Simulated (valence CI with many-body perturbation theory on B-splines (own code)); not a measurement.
**E1 line list for Ts CIII**

Computed by relativistic CI+MBPT: five valence electrons over a frozen Dirac-Fock core [Ne], a basis of 9 s, 9 p, 8 d, 6 f, 3 g, 1 h functions for each j, with the one-electron correlation potential Σ1, the two-electron term Σ2, the three-electron term Σ3, Breit, model QED; selected CI, second order for the rest (own B-spline code, finite nucleus).

No measured spectrum was set against this ion. As an estimate, large intervals hold to a few tenths of a per cent, small ones and those within an open d or f shell to about a per cent. Among the levels kept, up to 630 cm⁻¹ of a level comes from second order outside the variational space, and about a tenth of that is noise between levels of different J, which matters for small intervals. The start configuration was taken from a lighter ion of the sequence.

Lines 151 to 200 of 222 in falling wavelength, among levels below 44919 × 10³ cm⁻¹, chosen from the strongest by gf and those to the six lowest levels. Wavelengths and rates use the calculated energies. Electric multipoles are in the length gauge, E1 and E2 with the static RPA response of the core. Weak lines are less certain than strong ones. Lines between different terms over intervals too small for the method are left out, as are lines whose strength nearly cancels. The highest levels of a list are the least certain.

Levels are named by their leading jj configuration (3d3/2^4 stands for four electrons in 3d with j = 3/2), which in mixed levels can hold well under half, so a name can repeat and another be missing. Letters in brackets count levels of one name in rising energy.

| λ vac (nm) | Upper | Lower | A (s⁻¹) | S (a.u.) with core polarisation | S without |
| --- | --- | --- | --- | --- | --- |
| 1.087 | (3s 3p1/2^2 3p3/2 3d5/2) J=7/2 [b] | (3s 3p1/2^2 3p3/2^2) J=5/2 | 2.03e+12 | 1.03e-02 | 1.04e-02 |
| 1.079 | (3s^2 3p1/2 3d3/2 3d5/2) J=3/2 [a] | (3s 3p1/2^2 3p3/2^2) J=3/2 | 2.77e+11 | 6.87e-04 | 6.92e-04 |
| 1.074 | (3s^2 3p1/2 3p3/2 3d5/2) J=3/2 [b] | (3s^2 3p1/2 3p3/2^2) J=3/2 | 6.27e+09 | 1.53e-05 | 1.54e-05 |
| 1.071 | (3s^2 3p1/2 3p3/2 3d5/2) J=1/2 | (3s^2 3p1/2 3p3/2^2) J=3/2 | 5.30e+11 | 6.44e-04 | 6.48e-04 |
| 1.064 | (3s 3p1/2^2 3p3/2 3d5/2) J=5/2 [b] | (3s 3p1/2^2 3p3/2^2) J=5/2 | 1.89e+11 | 6.74e-04 | 6.80e-04 |
| 1.061 | (3s 3p1/2^2 3d3/2^2) J=3/2 | (3s^2 3p1/2 3p3/2^2) J=5/2 | 4.80e+08 | 1.13e-06 | 1.14e-06 |
| 1.059 | (3s 3p1/2^2 3p3/2 3d5/2) J=3/2 [b] | (3s 3p1/2^2 3p3/2^2) J=5/2 | 2.07e+11 | 4.85e-04 | 4.88e-04 |
| 1.046 | (3s 3p1/2^2 3d3/2^2) J=3/2 | (3s^2 3p1/2 3p3/2^2) J=3/2 | 2.83e+07 | 6.40e-08 | 6.44e-08 |
| 1.043 | (3s 3p1/2^2 3d3/2^2) J=5/2 | (3s^2 3p1/2 3p3/2^2) J=5/2 | 1.39e+08 | 4.66e-07 | 4.69e-07 |
| 1.034 | (3s 3p1/2^2 3d3/2^2) J=1/2 | (3s^2 3p1/2 3p3/2^2) J=1/2 | 1.81e+08 | 1.97e-07 | 1.98e-07 |
| 1.029 | (3s 3p1/2^2 3d3/2^2) J=5/2 | (3s^2 3p1/2 3p3/2^2) J=3/2 | 1.36e+09 | 4.39e-06 | 4.42e-06 |
| 0.9953 | (3s 3p1/2^2 3d3/2^2) J=1/2 | (3s^2 3p1/2 3p3/2^2) J=3/2 | 1.29e+08 | 1.25e-07 | 1.26e-07 |
| 0.4541 | (3s^2 3p1/2 3p3/2^2) J=3/2 | (3s^2 3p1/2^2 3d5/2) J=5/2 | 2.24e+07 | 4.13e-09 | 4.31e-09 |
| 0.4515 | (3s^2 3p1/2 3p3/2^2) J=5/2 | (3s^2 3p1/2^2 3d5/2) J=5/2 | 5.34e+09 | 1.45e-06 | 1.47e-06 |
| 0.3627 | (3s^2 3p1/2 3p3/2^2) J=3/2 | (3s^2 3p1/2^2 3d3/2) J=3/2 | 3.46e+08 | 3.26e-08 | 3.25e-08 |
| 0.3610 | (3s^2 3p1/2 3p3/2^2) J=5/2 | (3s^2 3p1/2^2 3d3/2) J=3/2 | 1.46e+11 | 2.04e-05 | 2.06e-05 |
| 0.3579 | (3s^2 3p1/2 3p3/2^2) J=1/2 | (3s^2 3p1/2^2 3d3/2) J=3/2 | 1.99e+10 | 8.98e-07 | 9.07e-07 |
| 0.3559 | (3s 3p1/2^2 3p3/2 3d3/2) J=5/2 [a] | (3s^2 3p1/2^2 3d5/2) J=5/2 | 2.85e+09 | 3.80e-07 | 3.80e-07 |
| 0.3556 | (3s 3p1/2^2 3p3/2 3d3/2) J=3/2 [a] | (3s^2 3p1/2^2 3d5/2) J=5/2 | 2.72e+09 | 2.42e-07 | 2.45e-07 |
| 0.3539 | (3s 3p1/2^2 3p3/2 3d3/2) J=7/2 | (3s^2 3p1/2^2 3d5/2) J=5/2 | 3.44e+11 | 6.01e-05 | 6.08e-05 |
| 0.3509 | (3s 3p1/2^2 3p3/2 3d3/2) J=3/2 [b] | (3s^2 3p1/2^2 3d5/2) J=5/2 | 4.11e+10 | 3.51e-06 | 3.54e-06 |
| 0.3501 | (3s 3p1/2^2 3p3/2 3d3/2) J=5/2 [b] | (3s^2 3p1/2^2 3d5/2) J=5/2 | 4.54e+10 | 5.78e-06 | 5.84e-06 |
| 0.3453 | (3s^2 3p1/2 3d3/2^2) J=5/2 | (3s^2 3p1/2^2 3d5/2) J=5/2 | 8.79e+09 | 1.07e-06 | 1.08e-06 |
| 0.3364 | (3s^2 3p1/2 3d3/2^2) J=3/2 | (3s^2 3p1/2^2 3d5/2) J=5/2 | 3.03e+10 | 2.28e-06 | 2.31e-06 |
| 0.2972 | (3s 3p1/2^2 3p3/2 3d3/2) J=5/2 [a] | (3s^2 3p1/2^2 3d3/2) J=3/2 | 9.47e+11 | 7.36e-05 | 7.44e-05 |
| 0.2970 | (3s 3p1/2^2 3p3/2 3d3/2) J=3/2 [a] | (3s^2 3p1/2^2 3d3/2) J=3/2 | 7.97e+12 | 4.12e-04 | 4.16e-04 |
| 0.2969 | (3s 3p1/2^2 3p3/2 3d5/2) J=5/2 [a] | (3s^2 3p1/2^2 3d5/2) J=5/2 | 2.63e+13 | 2.03e-03 | 2.05e-03 |
| 0.2966 | (3s 3p1/2^2 3p3/2^2) J=5/2 | (3s^2 3p1/2^2 3p3/2) J=3/2 | 3.69e+13 | 2.85e-03 | 2.88e-03 |
| 0.2965 | (3s 3p1/2^2 3p3/2 3d3/2) J=1/2 [a] | (3s^2 3p1/2^2 3d3/2) J=3/2 | 1.12e+12 | 2.89e-05 | 2.92e-05 |
| 0.2959 | (3s 3p1/2^2 3p3/2 3d5/2) J=7/2 [a] | (3s^2 3p1/2^2 3d5/2) J=5/2 | 2.51e+12 | 2.57e-04 | 2.59e-04 |
| 0.2952 | (3s 3p1/2^2 3p3/2 3d5/2) J=3/2 [a] | (3s^2 3p1/2^2 3d5/2) J=5/2 | 1.90e+13 | 9.65e-04 | 9.74e-04 |
| 0.2943 | (3s 3p1/2^2 3p3/2 3d5/2) J=7/2 [b] | (3s^2 3p1/2^2 3d5/2) J=5/2 | 1.08e+14 | 1.09e-02 | 1.10e-02 |
| 0.2937 | (3s 3p1/2^2 3p3/2 3d3/2) J=3/2 [b] | (3s^2 3p1/2^2 3d3/2) J=3/2 | 5.94e+13 | 2.97e-03 | 3.00e-03 |
| 0.2935 | (3s 3p1/2^2 3p3/2^2) J=3/2 | (3s^2 3p1/2^2 3p3/2) J=3/2 | 7.18e+13 | 3.59e-03 | 3.62e-03 |
| 0.2932 | (3s 3p1/2^2 3p3/2 3d3/2) J=5/2 [b] | (3s^2 3p1/2^2 3d3/2) J=3/2 | 7.13e+13 | 5.32e-03 | 5.36e-03 |
| 0.2928 | (3s 3p1/2^2 3p3/2^2) J=1/2 | (3s^2 3p1/2^2 3p3/2) J=3/2 | 6.40e+13 | 1.59e-03 | 1.60e-03 |
| 0.2926 | (3s 3p1/2^2 3p3/2 3d5/2) J=5/2 [b] | (3s^2 3p1/2^2 3d5/2) J=5/2 | 2.70e+13 | 2.00e-03 | 2.02e-03 |
| 0.2923 | (3s 3p1/2^2 3p3/2 3d5/2) J=3/2 [b] | (3s^2 3p1/2^2 3d5/2) J=5/2 | 7.41e+13 | 3.65e-03 | 3.68e-03 |
| 0.2921 | (3s 3p1/2^2 3p3/2 3d3/2) J=1/2 [b] | (3s^2 3p1/2^2 3d3/2) J=3/2 | 1.28e+14 | 3.16e-03 | 3.19e-03 |
| 0.2920 | (3s^2 3p1/2 3p3/2 3d3/2) J=5/2 [a] | (3s^2 3p1/2^2 3p3/2) J=3/2 | 9.90e+10 | 7.30e-06 | 7.35e-06 |
| 0.2920 | (3s^2 3p1/2 3d3/2 3d5/2) J=7/2 [a] | (3s^2 3p1/2^2 3d5/2) J=5/2 | 3.56e+12 | 3.49e-04 | 3.53e-04 |
| 0.2913 | (3s^2 3p1/2 3p3/2 3d3/2) J=3/2 [a] | (3s^2 3p1/2^2 3p3/2) J=3/2 | 3.22e+13 | 1.57e-03 | 1.59e-03 |
| 0.2913 | (3s^2 3p1/2 3p3/2 3d3/2) J=1/2 [a] | (3s^2 3p1/2^2 3p3/2) J=3/2 | 5.61e+11 | 1.37e-05 | 1.38e-05 |
| 0.2913 | (3s^2 3p1/2 3d3/2 3d5/2) J=5/2 [a] | (3s^2 3p1/2^2 3d5/2) J=5/2 | 2.36e+13 | 1.73e-03 | 1.74e-03 |
| 0.2907 | (3s^2 3p1/2 3d3/2 3d5/2) J=3/2 [a] | (3s^2 3p1/2^2 3d5/2) J=5/2 | 5.55e+12 | 2.69e-04 | 2.72e-04 |
| 0.2898 | (3s^2 3p1/2 3d3/2^2) J=5/2 | (3s^2 3p1/2^2 3d3/2) J=3/2 | 3.20e+14 | 2.31e-02 | 2.33e-02 |
| 0.2862 | (3s^2 3p1/2 3p3/2 3d3/2) J=5/2 [b] | (3s^2 3p1/2^2 3p3/2) J=3/2 | 3.25e+14 | 2.25e-02 | 2.28e-02 |
| 0.2851 | (3s^2 3p1/2 3d3/2 3d5/2) J=5/2 [b] | (3s^2 3p1/2^2 3d5/2) J=5/2 | 5.47e+14 | 3.75e-02 | 3.79e-02 |
| 0.2849 | (3s^2 3p1/2 3d3/2 3d5/2) J=7/2 [b] | (3s^2 3p1/2^2 3d5/2) J=5/2 | 4.79e+14 | 4.37e-02 | 4.42e-02 |
| 0.2846 | (3s^2 3p1/2 3p3/2 3d3/2) J=1/2 [b] | (3s^2 3p1/2^2 3p3/2) J=3/2 | 4.69e+14 | 1.07e-02 | 1.08e-02 |

Cost: the run behind this took 2.4 min of wall time on one thread of Intel Xeon Platinum 8559C (Emerald Rapids). The host was shared, so the time is rough.
